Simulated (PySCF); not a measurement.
SnH2Me(OEt), C₃H₁₀OSn.
Bonds: Sn1–C4, Sn1–O8, O8–C9, C9–C10. Hydrogens: H2, H3 on Sn1; H5, H6, H7 on C4; H11, H12 on C9; H13, H14, H15 on C10.

Method: PySCF 2.14.0, PBE0-D3(BJ)/def2-SVP geometry optimisation, gas phase, def2 core potentials past Kr; density fitting, grid level 1; the optimiser is geomeTRIC in internal coordinates, started from a GFN2-xTB structure with every atom displaced at random (about 0.03 Å).

Step 0: E = -11141.6938 eV
```
atom  x, y, z in Å  |  force x, y, z in eV/Å
Sn1     0.8603    1.3289    0.5501   -1.548   2.212   0.318
H2      0.8633    1.3851    2.2283   -0.074  -0.012   0.619
H3      2.3527    1.3631   -0.0173    2.017  -0.030  -0.782
C4     -0.4133    2.8398   -0.3939   -2.930  -3.246   1.098
H5     -0.2326    3.8250   -0.1579    0.914   2.735   0.674
H6     -1.5378    2.6614   -0.0503    2.192   0.106  -0.510
H7     -0.4434    2.7010   -1.4597    0.248  -0.133  -0.875
O8     -0.0279   -0.2550   -0.0571   -1.039  -1.672  -0.124
C9      0.3228   -1.5644    0.3066   -0.648  -0.296  -2.815
C10    -0.6513   -2.5451   -0.3932   -1.235   3.670  -0.280
H11     1.3182   -1.7746   -0.0932    0.617  -0.266   0.049
H12     0.3477   -1.7518    1.3517   -0.118  -0.078   1.677
H13    -0.4442   -3.5344   -0.2404    0.870  -3.150   0.823
H14    -1.6989   -2.3485   -0.0332    0.677  -0.103  -0.279
H15    -0.6483   -2.4064   -1.4964    0.057   0.264   0.408
```

Q: Estimate the geometry and energy of step 1. (The exact step hangs on the optimiser's Hessian estimate; all steps are aligned on step 0, rigid shifts and turns removed.)

A: E = -11142.3780 eV, largest force 0.780 eV/Å
```
atom  x, y, z in Å  |  force x, y, z in eV/Å
Sn1     0.8082    1.3973    0.5235    0.573  -0.529   0.007
H2      0.7818    1.4219    2.2605    0.010  -0.066  -0.225
H3      2.4634    1.4434   -0.0881   -0.505  -0.081   0.213
C4     -0.4335    2.8528   -0.3582   -0.579   0.195  -0.194
H5     -0.2002    3.8891   -0.0750    0.186  -0.068  -0.067
H6     -1.4636    2.6492   -0.0344   -0.050  -0.038   0.061
H7     -0.4202    2.7311   -1.4513    0.136   0.119   0.027
O8     -0.0824   -0.2939   -0.1261    0.198   0.309   0.124
C9      0.3038   -1.5921    0.2332   -0.043   0.140  -0.080
C10    -0.6644   -2.5762   -0.3870   -0.065   0.089  -0.106
H11     1.3297   -1.8282   -0.1217    0.024   0.027   0.090
H12     0.2961   -1.7244    1.3320    0.101  -0.038   0.121
H13    -0.4150   -3.6176   -0.1330    0.031   0.005   0.034
H14    -1.6894   -2.3610   -0.0488    0.001  -0.029   0.024
H15    -0.6470   -2.4675   -1.4816   -0.019  -0.035  -0.028
```

The energy changes by -0.6843 eV. The first-order estimate −F·Δx gives -1.6162 eV and the mean of the old and new forces, exact on a quadratic surface, -0.7162 eV. The step makes an angle of 59° with the force vector and moves no atom by more than 0.154 Å.

What follows is the cost of the whole optimisation. The run took 57 s on an Arm Neoverse V1 with one thread, shared host with 32 logical CPUs at a one-minute load of 19, and the process peaked at 0.54 GiB of memory.
